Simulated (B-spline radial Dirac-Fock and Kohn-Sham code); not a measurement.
# L2 emission of Th⁴⁺

System: thorium as Th⁴⁺, configuration [Xe] 4f14 5d10 6s2 6p6.

These are calculated numbers from an atomic code on a B-spline grid; the model is one-electron (LDA, Dirac) transition rates at Dirac-Fock energies.

```csv
line,multipole,energy (eV),rate (s⁻¹),share (%)
Lη,E1,14501.3,1.20e+14,2.08
L2-M3,E2,15639.1,5.92e+12,0.103
Lβ1,E1,16199.7,4.42e+15,76.8
Lγ5,E1,18356.6,3.25e+13,0.564
L2-N3,E2,18719.2,1.76e+12,0.0305
Lγ1,E1,18974.0,9.76e+14,16.9
L2-N6,E2,19348.1,5.75e+12,0.0999
L2-O1,E1,19394.9,8.26e+12,0.143
Lγ6,E1,19599.1,1.86e+14,3.22
L2-P1,E1,19649.7,1.82e+12,0.0316
```

The listed lines hold 100.0 % of the radiative rate. The radiative width is 3.79 eV in the length form and 3.88 eV in the velocity form; the two differ because the transition energies are not eigenvalue differences of the potential that gave the orbitals.
